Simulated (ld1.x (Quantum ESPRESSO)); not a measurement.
Tc (Z = 43) ultrasoft: all-electron and pseudo phase curves

Tc, ultrasoft, made with ld1.x (Quantum ESPRESSO) 7.5 (BP86, fully relativistic). Core [Ar] 3d10, reference 4s2 4p6 4d5 5s2 5p0. Waves: 4s (bound): rcut 1.50, rcutus 1.90 bohr; 5s (bound): rcut 1.50, rcutus 1.90 bohr; 4p (bound): rcut 2.05, rcutus 2.20 bohr; 5p (bound, empty): rcut 2.05, rcutus 2.20 bohr; 4d (bound): rcut 2.10, rcutus 2.45 bohr; 4d channel at -0.1 Ry: rcut 2.10, rcutus 2.45 bohr. Local part: all-electron potential smoothed inside 2.76 bohr (lloc = -2). Core correction: a·sin(br)/r model core, default radius (core density twice the valence density). Augmentation charge: PSQ, inside the norm-conserving radii.

Open shells are filled in proportion to 2j + 1 (rel_dist='average').

The phase is arctan(r·u′/u) with u = r·R(r), unwrapped; energies in Ry, scanned from -7 to 5 Ry. A pole is an energy at which the radial function vanishes at the test radius. The pseudo phase is shifted by a multiple of π to meet the all-electron one at the reference energy, and phase errors are pseudo minus all-electron; the curves can meet again beyond the range given. Levels narrower than the energy grid can be missing from the lists of poles.

```json
{"channel": "s", "radius (bohr)": "2.99", "reference energy (Ry)": "-0.38", "poles, all-electron": "-5.39, 1.18", "poles, pseudo": "-5.39, 1.19", "unbroken range about the reference energy with phases within 0.05 rad": "below 3.7", "phase error 1 Ry above the reference energy (rad)": "+0.001"}
{"channel": "p1/2", "radius (bohr)": "2.99", "reference energy (Ry)": "-0.12", "poles, all-electron": "-3.47, 2.10", "poles, pseudo": "-3.47, 2.12", "unbroken range about the reference energy with phases within 0.05 rad": "below 4.5", "phase error 1 Ry above the reference energy (rad)": "+0.001"}
{"channel": "p3/2", "radius (bohr)": "2.99", "reference energy (Ry)": "-0.11", "poles, all-electron": "-3.25, 2.23", "poles, pseudo": "-3.25, 2.24", "unbroken range about the reference energy with phases within 0.05 rad": "below 4.7", "phase error 1 Ry above the reference energy (rad)": "+0.001"}
{"channel": "d3/2", "radius (bohr)": "2.99", "reference energy (Ry)": "-0.51", "poles, all-electron": "-0.30, 4.07", "poles, pseudo": "-0.30, 4.20", "unbroken range about the reference energy with phases within 0.05 rad": "the whole range", "phase error 1 Ry above the reference energy (rad)": "+0.000"}
{"channel": "d5/2", "radius (bohr)": "2.99", "reference energy (Ry)": "-0.49", "poles, all-electron": "-0.28, 4.10", "poles, pseudo": "-0.28, 4.24", "unbroken range about the reference energy with phases within 0.05 rad": "the whole range", "phase error 1 Ry above the reference energy (rad)": "+0.000"}
```

Phases in the s channel:

| E (Ry) | all-electron | pseudo |
| --- | --- | --- |
| -7.00 | 1.436 | 1.436 |
| -6.74 | 1.433 | 1.433 |
| -6.48 | 1.429 | 1.429 |
| -6.22 | 1.425 | 1.425 |
| -5.96 | 1.421 | 1.421 |
| -5.70 | 1.414 | 1.415 |
| -5.44 | 1.371 | 1.371 |
| -5.18 | -1.724 | -1.724 |
| -4.92 | -1.733 | -1.733 |
| -4.66 | -1.739 | -1.739 |
| -4.40 | -1.746 | -1.746 |
| -4.14 | -1.753 | -1.753 |
| -3.88 | -1.761 | -1.761 |
| -3.62 | -1.770 | -1.770 |
| -3.36 | -1.781 | -1.781 |
| -3.10 | -1.793 | -1.793 |
| -2.84 | -1.807 | -1.807 |
| -2.58 | -1.824 | -1.824 |
| -2.32 | -1.846 | -1.846 |
| -2.06 | -1.873 | -1.873 |
| -1.80 | -1.910 | -1.910 |
| -1.54 | -1.962 | -1.962 |
| -1.28 | -2.042 | -2.042 |
| -1.02 | -2.179 | -2.179 |
| -0.76 | -2.456 | -2.456 |
| -0.50 | -3.076 | -3.076 |
| -0.24 | -3.868 | -3.867 |
| 0.02 | -4.281 | -4.281 |
| 0.28 | -4.472 | -4.471 |
| 0.54 | -4.577 | -4.576 |
| 0.80 | -4.644 | -4.644 |
| 1.06 | -4.693 | -4.692 |
| 1.32 | -4.732 | -4.731 |
| 1.58 | -4.765 | -4.763 |
| 1.84 | -4.796 | -4.794 |
| 2.10 | -4.827 | -4.824 |
| 2.36 | -4.859 | -4.856 |
| 2.62 | -4.897 | -4.891 |
| 2.88 | -4.943 | -4.935 |
| 3.14 | -5.005 | -4.992 |
| 3.40 | -5.096 | -5.074 |
| 3.66 | -5.249 | -5.206 |
| 3.92 | -5.547 | -5.452 |
| 4.18 | -6.157 | -5.960 |
| 4.44 | -6.880 | -6.704 |
| 4.70 | -7.275 | -7.186 |
| 4.96 | -7.467 | -7.419 |

Timing: the run behind this needed 4 s of wall time on one thread (processor not recorded).
